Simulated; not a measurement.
Results of a calculation; reference values are marked as such.
Ba4+, configuration [Kr] 4d9.5 5s2 5p4 6p0.5 (fractional occupations, a model configuration). Level of theory: Dirac Kohn-Sham, AM05, spin-unpolarised, spherical densities, point nucleus; open shells fill j = l - 1/2 first (a radial shooting solver on a logarithmic mesh with Libxc functionals).

Radial electron density D(r) = 4 pi r^2 rho(r):

r (bohr),D(r) (e/bohr)
0.0008933,2.007
0.001211,3.372
0.001628,5.524
0.002206,9.017
0.002966,14.21
0.004019,22.00
0.005404,32.35
0.007324,45.49
0.009847,59.07
0.01334,70.31
0.01794,74.55
0.02432,70.82
0.03269,65.39
0.04431,69.69
0.05957,85.71
0.08073,95.39
0.1085,82.43
0.1471,69.22
0.1978,78.78
0.268,74.10
0.3604,40.78
0.4884,28.51
0.6619,32.07
0.8899,19.86
1.206,9.032
1.622,5.681
2.198,2.306
2.955,0.5444
4.004,0.1934
5.384,0.04496
7.296,0.002307

D(r) has 4 maxima, at r = 0.0179, 0.0788, 0.225, 0.626 bohr, and minima at 0.0349, 0.148, 0.462 bohr, inside which lie 2.02, 11.22, 28.96 electrons.

Time and hardware: the calculation behind this took 0.2 s (wall time) on one thread (processor not recorded).
